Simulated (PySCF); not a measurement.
The group X on cyclopropyl-X is varied. Gas-phase values, no solvent. One relaxed conformer stands for each flexible species; it need not be the lowest. Strings in code marks are SMILES.

Computed with PySCF with PBE-D3(BJ)/def2-TZVP // B3LYP-D3(BJ)/def2-TZVP. Excitations are Tamm–Dancoff values on a coarser integration grid. The basis has no diffuse functions, so Rydberg states are missing or too high.

| species | S1–T1 gap (TDA) (eV) | T1 excitation (TDA) (eV) | S1 oscillator strength |
|---|---|---|---|
| X = methoxy | 0.19 | 6.30 | 0.027 |
| X = methylthio (`CSC1CC1` (C–S–C–C torsion 76°)) | 0.46 | 4.73 | 0.002 |
| X = vinyl (`C=CC1CC1` (C–C–C–C torsion 145°)) | 2.33 | 4.30 | 0.000 |
| X = methylamino | 0.25 | 5.49 | 0.019 |
